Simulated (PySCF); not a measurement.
An unknown is described by computed data only.

Elements present: B, C, H, N and O. Monoisotopic mass: 99.0855 u.

- 1H NMR: chemical shifts (computed TMS as zero) by class: 8.33 (1 H), 2.95 (3 H), 0.75 (6 H) ppm [GIAO HF/pcSseg-1]
- NMR, other nuclei: isotropic shieldings of nuclei other than C and H, by class: 59 (1 B), 108 (1 N), -132 (1 O) ppm [GIAO HF/pcSseg-1]
- Polarisability: 75.8 au [B3LYP/def2-SVPD]
- Rotational structure: rotational constants A, B, C: 3.999, 1.924, 1.331 GHz [PBE0-D3(BJ)/def2-SVP]
- UV, strongest line: among the 10 lowest singlet transitions: S2 at 6.30 eV (197 nm, f = 0.247) [TDDFT B3LYP/def2-SVPD]
- 13C NMR: chemical shifts (computed TMS as zero) by class: 173.3 (1 C), 25.7 (1 C), 6.9 (2 C) ppm [GIAO HF/pcSseg-1]

Electronic properties: PySCF, gas phase, density fitting. Levels stand in brackets. Geometry: PBE0-D3(BJ)/def2-SVP, one conformer, isolated molecule. Each NMR value is the plain mean over a class of atoms that symmetry, rotation or inversion makes alike.

Question: Which formula fits the mass and the elements?

Answer: C4H10BNO (calculated 99.0855). No other formula that holds each of these elements comes within 0.0003 u with a fitting electron parity and a possible valence count.

Question: Give a SMILES that accounts for the data.

Answer: Numbering: `[CH3:1][B:2]([CH3:3])[N:4]([CH3:5])[CH:6]=[O:7]`. 4 carbons fall into 3 classes; from least to most shielded: amide carbonyl carbon [C6] (173.3 ppm), N-methyl carbon [C5] (25.7 ppm), sp3 carbon bound to boron [C1/C3] (6.9 ppm, 2 C, up to 3.2 ppm apart in this geometry). Hydrogen classes from least to most shielded: 1 H on an amide carbonyl carbon, C6 (8.33 ppm), 3 H on an N-methyl carbon, C5 (2.95 ppm, a mean of values up to 2.2 ppm apart in this geometry), 6 H on 2 like atoms (sp3 carbon bound to boron), C1/C3 (0.75 ppm). The other shieldings belong to: 59 ppm, three-coordinate boron [B2]; 108 ppm, amide nitrogen [N4]; -132 ppm, amide oxygen [O7]. By its constants the optimised geometry is an asymmetric top. Structure: `CB(C)N(C)C=O`. Computed isomers that give other values at the same levels: `C=C(C)COBN` (static isotropic polarisability: 78.6 au); `CC#[N+][BH2-]COC` (rotational constant A: 4.378 GHz; this holds for the one conformer computed); `CB(C)NC(C)=O` (13C chemical shifts (computed TMS as zero) by class: 179.4 (1 C), 25.6 (1 C), 8.5 (2 C) ppm). The assignments are read from this structure; whether some other isomer fits the data as well wasn't checked.

Shape of the structure used: `[CH3:1][B:2]([CH3:3])[N:4]([CH3:5])[CH:6]=[O:7]`: C1–B2–N4–C5 180°, B2–N4–C6–O7 180°.

Wall-clock times with 17 atoms in the input: HF/pcSseg-1 NMR shielding (2 runs), 15 s each; PBE0-D3(BJ)/def2-SVP geometry optimisation (2 runs), 1.8 to 2.4 min each; TDDFT B3LYP/def2-SVPD (2 runs), 94 s to 4.2 min each. They ran on one thread of Arm Neoverse N1 or Intel Xeon at 2.5 GHz (where recorded). The times give a sense of scale, and aren't a controlled comparison. Some hosts were shared, so the times are rough.
